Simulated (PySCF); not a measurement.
Compound: C5H8F3PS.
Geometry (GFN2-xTB, Å), atoms numbered from 1 in this order:
```xyz
18
C5H8F3PS angstrom
C      2.7599   -1.0440   -0.1186
S      1.2666   -0.3617    0.6455
C      0.5143    0.3400   -0.8686
P     -1.1898    1.0497   -0.6569
C     -0.8862    2.1603    0.7796
C     -1.9528   -0.3346    0.2921
F     -2.5707   -0.0116    1.4414
C     -2.0622   -1.5752   -0.1678
F     -2.6654   -2.5985    0.4173
F     -1.5096   -1.9510   -1.3182
H      3.3285   -1.5152    0.6764
H      2.4808   -1.7817   -0.8663
H      3.3398   -0.2410   -0.5660
H      1.1550    1.1474   -1.2335
H      0.4756   -0.4466   -1.6243
H     -0.3929    1.6256    1.5897
H     -0.2614    2.9857    0.4425
H     -1.8383    2.5590    1.1242
```

Mayer bond orders were computed from the PBE0/pcSseg-1 density (PySCF). One conformer (not necessarily the lowest) at the GFN2-xTB geometry, without solvent, vibrations or thermal averaging.

Problem. Rank these bonds by Mayer order, highest first.
A. S2–C3
B. C8–F9
C. P4–C6
D. C6–C8

Solution. D (1.71), B (1.03), A (0.96), C (0.89).

Problem. Set the orders of all bonds between heavy atoms beside their lengths and the difference of the ESP-fitted charges at their ends.

Solution. 
```
  bond  Mayer order  length (Å)  q(first) − q(second) (e)
 C6–C8        1.713       1.328                    +0.168
 C8–F9        1.031       1.324                    +0.180
 P4–C5        1.003       1.841                    +0.062
 C1–S2        0.996       1.811                    -0.536
C8–F10        0.992       1.330                    +0.137
 S2–C3        0.958       1.831                    +0.330
 C3–P4        0.950       1.858                    -0.202
 C6–F7        0.926       1.344                    +0.393
 P4–C6        0.885       1.844                    -0.445
```

For a closed shell the Mayer order of atoms A and B is Σ (PS)μν (PS)νμ over the basis functions μ on A and ν on B, with P the density and S the overlap matrix.

Time and hardware: the PBE0/pcSseg-1 NMR shielding run behind this (18 atoms in its input) needed 56 s (wall time) on one thread of Arm Neoverse V1, with a peak memory of 1.1 GiB. The host was shared with other jobs, which can slow a run.
